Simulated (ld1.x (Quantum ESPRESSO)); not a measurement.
Values are calculated unless marked as measured or tabulated.
**Pseudopotentials across the periodic table**

Generated with ld1.x 7.5 (TM, RRKJ, ultrasoft, PAW), atompaw 4.2 or ONCVPSP 4.0.1. The cutoff is in Ry: for ld1.x and atompaw files where the sum of valence levels is converged to 10 mRy in a Bessel basis, for ONCV files where the hardest occupied wave has 1 mHa per electron of residual kinetic energy. The error is the largest all-electron minus pseudo excitation energy over each file’s own four to seven test configurations (ionisations up to +4, promotions, holes and added fractions of an electron), all of which were solved. The labels leave out finer settings (local radius, basis sizes, second energies), which also bear on the numbers. Spin-polarised tests are not counted. The rows are a selection from randomly drawn settings: files with unsolved tests, undetermined cutoffs or missed reference levels are left out.

A true bound ghost makes a file unfit for plane-wave use even where its test errors are small: the radial tests pick states by their node count and pass the ghost by.

```tsv
element	potential	cutoff (Ry)	largest error (meV)	bound ghosts
O	TM, Wu–Cohen, scalar-relativistic, rc 0.70/1.60/1.35 (spd), local d, core correction yes, reference 2s2 2p3.5	90	+2600	none
Ru	RRKJ, LDA (PZ), scalar-relativistic, rc 2.35/4.10/1.40 (spd), local s, core correction no, reference 4d7 5s1 5p0	50	-1000	none
Te	RRKJ, PBE, scalar-relativistic, rc 1.50/1.85/1.20 (spd), local s, core correction no, reference 4d10 5s2 5p2	100	-584	none
Xe	TM semilocal, PBE, scalar-relativistic, rc 1.30/2.05/1.15 (spd), local d, core correction no, reference 4d10 5s2 5p6	140	-75	none
Hf	RRKJ, LDA (PZ), fully relativistic, rc 2.40/1.70/1.65 (spd), local s, core correction yes, reference 5p6 5d2 6s2 6p0	50	-1026	none
Hf	TM, PBEsol, fully relativistic, rc 2.35/2.00/1.75 (spd), local smoothed, core correction yes, reference 5p6 5d2 6s0 6p0	30	-409	s
Ac	TM, PBEsol, scalar-relativistic, rc 2.80/2.65/2.75/2.50 (spdf), local smoothed, core correction no, reference 6p6 6d1 7s2 7p0	18	+151	s
Md	TM, LDA (PZ), non-relativistic, rc 2.80/4.05/2.20/1.35 (spdf), local s, core correction yes, reference 5f12 6d1 7s2 7p0	160	-1719	none
```

Task: Fill in the row for Bi: TM, PBEsol, scalar-relativistic, rc 1.50/2.30/2.10 (spd), local smoothed, core correction no, reference 6s2 6p2.5.

Result: cutoff 55 Ry, largest error +78 meV, bound ghosts: d.

Time and hardware: 9 timed runs behind this took 0.94 to 4 s of wall time each (median 2.6 s), on one thread (processor not recorded).
